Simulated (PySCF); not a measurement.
Work out the structure from these simulated measurements.

Elements present: C, H and O. Monoisotopic mass: 150.0681 u.

| Property | Result |
| --- | --- |
| NMR, other nuclei | isotropic shieldings of nuclei other than C and H, by class: 215 (1 O), 220 (1 O) ppm [GIAO B97-2/pcSseg-2] |
| Rotational structure | rotational constants A, B, C: 2.591, 0.602, 0.512 GHz [PBE0-D3(BJ)/def2-SVP] |
| Triplet | lowest triplet excitation (Tamm–Dancoff): 3.61 eV [TDA B3LYP/def2-SVPD] |
| 13C NMR | chemical shifts (computed TMS as zero) by class: 158.6 (1 C), 157.6 (1 C), 150.0 (1 C), 123.9 (1 C), 121.2 (2 C), 119.4 (2 C), 72.0 (1 C) ppm [GIAO B97-2/pcSseg-2] |
| Polarisability | 116.3 au [B3LYP/def2-SVPD] |
| UV, first state | lowest singlet excitation: 4.40 eV (282 nm, f = 0.029) [TDDFT B3LYP/def2-SVPD] |

Gas-phase values; electronic properties from PySCF, density fitting. Levels stand in brackets. NMR shifts are as computed; neighbouring signals can stand in another order in a measured spectrum. Isolated species at its PBE0-D3(BJ)/def2-SVP geometry (one conformer only). NMR classes are plain means over equivalent atoms (diastereotopic ones count apart unless rotation or inversion swaps them), as if these changed places fast.

**Question.** Which formula fits the mass and the elements?

**Answer.** C9H10O2 (calculated 150.0681). No other formula that holds each of these elements comes within 0.0003 u with a fitting electron parity and a possible valence count.

**Question.** Give a SMILES that accounts for the data.

**Answer.** Numbering: `[CH2:1]=[CH:2][CH2:3][O:4][c:5]1[cH:6][cH:7][c:8]([OH:9])[cH:10][cH:11]1`. Its formula, C9H10O2, gives 5 degrees of unsaturation: 1 ring and 4 π bonds in the structure found (Kekulé form). 9 carbons fall into 7 classes; from least to most shielded: aromatic carbon bearing oxygen [C5] (158.6 ppm), aromatic carbon bearing oxygen [C8] (157.6 ppm), alkene CH carbon [C2] (150.0 ppm), terminal =CH2 carbon [C1] (123.9 ppm), aromatic CH carbon [C6/C11] (121.2 ppm, 2 C, up to 8.7 ppm apart in this geometry), aromatic CH carbon [C7/C10] (119.4 ppm, 2 C, up to 4.8 ppm apart in this geometry), chain sp3 carbon bound to oxygen [C3] (72.0 ppm). The other shieldings belong to: 215 ppm, aryl ether oxygen [O4]; 220 ppm, phenol-type oxygen [O9]. S1 is mainly HOMO→LUMO (weight 0.94); the largest Löwdin shares of the orbital it empties are 0.16 on the aryl ether oxygen, 0.15 on each of 2 atoms of one kind (aromatic carbon bearing oxygen) and 0.14 on the phenol-type oxygen, of the orbital it fills 0.17 on the terminal =CH2 carbon, 0.15 on the alkene CH carbon, 0.10 on an aromatic CH carbon and 0.09 on an aromatic CH carbon. The optimised geometry has point group C1 and is an asymmetric top. Structure: `C=CCOc1ccc(O)cc1`. Computed isomers that give other values at the same levels: `COC(=O)c1cccc(C)c1` (13C chemical shifts (computed TMS as zero) by class: 171.7 (1 C), 145.9 (1 C), 140.3 (1 C), 139.3 (1 C), 136.5 (1 C), 134.0 (1 C), 133.7 (1 C), 53.5 (1 C), 23.7 (1 C) ppm); `COCc1ccccc1C=O` (rotational constant A: 1.552 GHz; this holds for the one conformer computed); `CCOC(=O)c1ccccc1` (rotational constant A: 2.993 GHz; this holds for the one conformer computed). The assignments are read from this structure; whether some other isomer fits the data as well wasn't checked.

Conformer computed: `[CH2:1]=[CH:2][CH2:3][O:4][c:5]1[cH:6][cH:7][c:8]([OH:9])[cH:10][cH:11]1`: C1–C2–C3–O4 -142°, C2–C3–O4–C5 73°, C3–O4–C5–C6 2°, H–O9–C8–C7 1°.

Wall-clock times with 21 atoms in the input: TDDFT B3LYP/def2-SVPD, 51 s on 2 threads; B97-2/pcSseg-2 NMR shielding (2 runs), 1.7 to 1.8 min each on 2 threads; PBE0-D3(BJ)/def2-SVP geometry optimisation (3 runs), 68 s to 2.9 min each on 1 to 2 threads. They ran on various AMD EPYC and Intel Xeon processors (where recorded). Each time covers all that its run computed. Some hosts were shared with other jobs, which can slow a run.
